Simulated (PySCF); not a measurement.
Species: C7H9FO2.
Cartesian coordinates in Å at the PBE0-D3(BJ)/def2-SVP level; atoms count from 1:
```xyz
19
C7H9FO2 angstrom
C     -1.7810    1.8377    0.9074
C     -1.3825    0.3759    0.6709
C     -1.6628   -0.0556   -0.7421
C     -0.7050   -0.4273   -1.5915
O      0.6207   -0.4922   -1.2726
C      0.9458   -0.2287    0.0224
O      2.2646   -0.3442    0.2283
C      2.9013   -1.4453   -0.3539
F      4.0185   -1.6717    0.3588
C      0.0705    0.1227    0.9692
H     -1.5812    2.1336    1.9491
H     -1.2073    2.5049    0.2464
H     -2.8537    1.9939    0.7106
H     -1.9986   -0.2407    1.3545
H     -2.6916   -0.0402   -1.1099
H     -0.8750   -0.7217   -2.6278
H      3.1814   -1.2235   -1.3979
H      2.2470   -2.3349   -0.3090
H      0.4609    0.2758    1.9763
```

The closed-shell ground state was solved at several levels (PySCF, density fitting, gas phase, non-relativistic).

| level | basis functions | total energy (Eh) | HOMO (eV) | LUMO (eV) | gap (eV) | dipole (D) |
| --- | --- | --- | --- | --- | --- | --- |
| HF/pcSseg-1 | 215 | -519.3454 | -8.84 | 4.00 | 12.84 | 3.18 |
| CAM-B3LYP/def2-SVPD | 281 | -521.8223 | -7.60 | 1.06 | 8.66 | 2.80 |

(1) Estimate the row for PBE0/pcSseg-1, a basis of 215 functions; the other rows only guide the guess.

(2) Over all these levels, which gives the widest orbital gap and which the narrowest?

(3) How far do the dipole and the HOMO energy spread over the levels?

## Answers

(1) Total energy -521.7662 Eh, HOMO -6.25 eV, LUMO 0.04 eV, gap 6.29 eV, dipole 2.68 D.

(2) HF/pcSseg-1 (Hartree–Fock, all exact exchange) has the widest, 12.84 eV, and PBE0/pcSseg-1 (global hybrid, 25 % exact exchange) the narrowest, 6.29 eV. The two share the basis. From the narrowest to the widest the HOMO moves by -2.59 eV and the LUMO by +3.96 eV. The HOMO need not be the same orbital at Hartree–Fock and at DFT levels.

(3) The dipole runs from 2.68 to 3.18 D (mean 2.89 D) and the HOMO from -8.84 to -6.25 eV.

One conformer stands for the species.

Wall time of the runs with 19 atoms in the input: HF/pcSseg-1 NMR shielding, 20 s; PBE0/pcSseg-1 NMR shielding, 38 s; TDDFT CAM-B3LYP/def2-SVPD, 3.5 min. They ran on one thread (processor not recorded). This isn't a like-for-like benchmark.
